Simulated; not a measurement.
cis-RuBr2(CO)4 (RuC₄Br₂O₄) was relaxed with PBE-D4 (def2-SVP) in these states: neutral singlet, neutral triplet. The geometries follow in no particular order.

In the def2 sets Ru takes a core potential; there is no spin–orbit coupling.

A:

```xyz
11

Ru    0.138   -0.213   -0.169
Br    1.535   -1.992    1.360
C    -1.013    1.291   -1.088
O    -1.646    2.216   -0.767
Br    0.619   -1.157   -2.484
C    -0.255    0.539    1.559
O    -0.514    1.019    2.575
C     1.823    0.775   -0.349
O     2.838    1.296   -0.485
C    -1.349   -1.490   -0.085
O    -2.177   -2.285   -0.068
```

B:

```xyz
11

Ru    0.0833    0.0968    0.0065
Br   -0.0671    2.6180   -0.4867
C     0.2818   -1.7560    0.3940
O     0.4105   -2.8774    0.6310
Br    2.5598    0.2934    0.6775
C    -1.7489    0.0416   -0.5061
O    -2.8589    0.0169   -0.8183
C     0.7862   -0.0245   -1.8236
O     1.2383   -0.0409   -2.8768
C    -0.2651    0.6341    1.8634
O    -0.4200    0.9980    2.9393
```

Task: Judge from the bond lengths which geometry belongs to which state (an estimate).

Result: A is the neutral triplet (Ru1–C3 2.105 Å, Ru1–Br2 2.730 Å, Ru1–Br5 2.546 Å); B is the neutral singlet (Ru1–C3 1.903 Å, Ru1–Br2 2.573 Å, Ru1–Br5 2.573 Å).

The name describes the singlet; other states may take another shape.

Of two timed runs behind this (PBE-D4/def2-SVP relaxation; inputs of 11 atoms), the shorter took 18 s of wall time and the longer 2.3 min, on one NVIDIA H100 GPU, with 2 threads of AMD EPYC 7R13. Launch command: `dft run in.yaml --threads 2 --pin off --events-out ev --progress --plain --max-ram 22528MiB --backend cuda --devices 0, --max-vram 18GiB`. The hosts and some GPUs were shared, and the program was a development build.
